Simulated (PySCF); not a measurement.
Magnetic shielding above rings: a mixed set.

NICS = −σ at a ghost point: NICS(0) at the centroid of the ring atoms, NICS(1) 1 Å to either side along the normal of their mean plane, zz for the tensor component along that normal. Level: GIAO PBE0/pcSseg-1 (PySCF, non-relativistic, gas phase) on the GFN2-xTB geometries, one conformer each. Atom numbers follow the mapped SMILES.

Task: Order these rings by mean NICS(1)zz, lowest (most negative) first (ppm).
A. ring C4–C5–C6–C7 in `[O:1]=[CH:2][NH:3][C@@H:4]1[CH:5]=[CH:6][C@@H:7]1[CH:8]([F:9])[F:10]`
B. ring C4–C5–C8–C9–C10 in `[CH3:1][C:2]#[C:3][C:4]1=[C:5]([CH2:6][CH3:7])[CH2:8][CH2:9][C:10]1=[O:11]`
C. ring C5–C6–C7–C8–S9 in `[N:1]#[C:2]/[CH:3]=[CH:4]/[c:5]1[cH:6][cH:7][cH:8][s:9]1`
D. ring C2–C3–C9–C8–C7 in `[F:1][C@H:2]1[C@@H:3]2[CH2:4][CH2:5][CH2:6][C@H:7]1[CH2:8][CH2:9]2`
E. ring C6–C7–C8–C9–C10–C11 in `[CH3:1][CH:2]([CH3:3])[C:4](=[O:5])[c:6]1[cH:7][cH:8][cH:9][cH:10][cH:11]1`
F. ring C4–C5–C6–C7–C8–C9 in `[F:1][C@@H:2]1[CH2:3][C@@H:4]2[CH2:5][CH2:6][CH2:7][CH2:8][C@H:9]12`

Result: E (-27.8), C (-25.4), D (-10.1), B (-4.3), A (0.1), F (1.9).

```
                      SMILES                                                    ring  NICS(0)  NICS(1)  NICS(1)zz  HOMA  rms pucker (Å)  ring atoms with four or more neighbours
          CC(C)C(=O)c1ccccc1        6-membered carbocycle; formal bonds all aromatic     -8.2    -11.2      -27.8  0.99            0.00                                        0
             N#C/C=C/c1cccs1       5-membered ring with S; formal bonds all aromatic    -11.7    -11.0      -25.4  0.84            0.00                                        0
  F[C@H]1[C@@H]2CCC[C@H]1CC2          5-membered carbocycle; formal bonds all single     -5.6     -4.4      -10.1     –            0.21                                        5
          CC#CC1=C(CC)CCC1=O  5-membered carbocycle; formal bonds 1 double, 4 single      0.1     -3.6       -4.3     –            0.01                                        2
  O=CN[C@@H]1C=C[C@@H]1C(F)F  4-membered carbocycle; formal bonds 1 double, 3 single      0.0     -2.7        0.1     –            0.01                                        2
F[C@@H]1C[C@@H]2CCCC[C@@H]21          6-membered carbocycle; formal bonds all single     -2.5     -2.3        1.9     –            0.22                                        6
```

NICS(0) gives another order. The isotropic NICS(1) gives the same order. HOMA uses Krygowski's 1993 parameters; it is left out where a ring has a four-coordinate atom, a triple bond, no multiple bond or a kind of bond without parameters. NICS(1) and NICS(1)zz are means over the two faces.

Cost: 6 timed runs behind this (PBE0/pcSseg-1 NMR shielding; inputs of 14 to 23 atoms) took 29 s to 1.9 min of wall time each (median 42 s), on one thread of various Arm Neoverse and Intel Xeon processors (where recorded). Some machines were shared with other jobs, which can slow a run.
